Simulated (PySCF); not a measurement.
**The 26-electron isoelectronic series, spin-free X2C**

All values are computed (PySCF 2.14, energy differences of UHF-based or UKS calculations, no spin-orbit coupling). Each ion has its own even-tempered basis scaled to its charge (21s14p10d5f4g for the first); frozen: [Ne]. Ionisation energies in eV.

| ion | configuration | UHF | LDA | PBE | PBE0 | r2SCAN | MP2 (outer shells) | NIST (with spin-orbit, Breit and QED) |
| --- | --- | --- | --- | --- | --- | --- | --- | --- |
| Ga⁵⁺ | [Ar] 3d8 (3F) | 110.51 | 113.48 | 113.01 | 112.78 | 112.98 | 112.72 | 112.7 ± 1.1 (t) |
| Ag²¹⁺ | [Ar] 3d8 (3F) | 1014.3 | 1016.0 | 1015.6 | 1015.8 | 1016.5 | 1015.9 | 1013 ± 4 (t) |
| Te²⁶⁺ | [Ar] 3d8 (3F) | 1458.9 | 1460.3 | 1460.0 | 1460.2 | 1461.0 | 1460.4 | 1455 ± 4 (t) |
| La³¹⁺ | [Ar] 3d8 (3F) | 1980.2 | 1981.3 | 1981.1 | 1981.4 | 1982.3 | 1981.7 | 1974 ± 4 (t) |
| Sm³⁶⁺ | [Ar] 3d8 (3F) | 2578.5 | 2579.3 | 2579.1 | 2579.5 | 2580.6 | 2580.0 | 2569 ± 5 (t) |
| Ho⁴¹⁺ | [Ar] 3d8 (3F) | 3254.1 | 3254.6 | 3254.5 | 3255.0 | 3256.2 | 3255.6 | 3238 ± 4 (t) |
| Hf⁴⁶⁺ | [Ar] 3d8 (3F) | 4007.4 | 4007.5 | 4007.5 | 4008.0 | 4009.4 | 4008.9 | 3984 ± 4 (t) |
| Ir⁵¹⁺ | [Ar] 3d8 (3F) | 4838.9 | 4838.6 | 4838.7 | 4839.4 | 4840.9 | 4840.4 | 4806 ± 4 (t) |
| Pb⁵⁶⁺ | [Ar] 3d8 (3F) | 5749.1 | 5748.4 | 5748.6 | 5749.3 | 5751.0 | 5750.6 | 5703 ± 5 (t) |
| Ra⁶²⁺ | [Ar] 3d8 (3F) | 6946.1 | 6945.1 | 6945.4 | 6946.2 | 6948.0 | 6947.6 | 6881 ± 15 (t) |
| Np⁶⁷⁺ | [Ar] 3d8 (3F) | 8031.8 | 8030.3 | 8030.8 | 8031.6 | 8033.7 | 8033.3 | 7950 ± 40 (t) |
| Cf⁷²⁺ | [Ar] 3d8 (3F) | 9198.4 | 9196.5 | 9197.1 | 9198.0 | 9200.3 | 9199.9 | 9090 ± 70 (t) |
| Lr⁷⁷⁺ | [Ar] 3d8 (3F) | 10446.7 | 10444.5 | 10445.1 | 10446.1 | 10448.6 | 10448.2 | 10310 ± 120 (t) |
| Hs⁸²⁺ | [Ar] 3d8 (3F) | 11777.5 | 11774.9 | 11775.7 | 11776.7 | 11779.5 | 11779.1 | 11610 ± 170 (t) |

Each ion has its own basis, so a series isn't perfectly smooth.

NIST values marked (s) are semi-empirical, (t) theoretical. Open shells are high-spin determinants of the terms that Hund's rules give; for the heavier ions, far from LS coupling, these are not the ground levels.

Spin-orbit coupling of the open shells is absent from the calculated values and included in NIST's; it grows fast with Z.
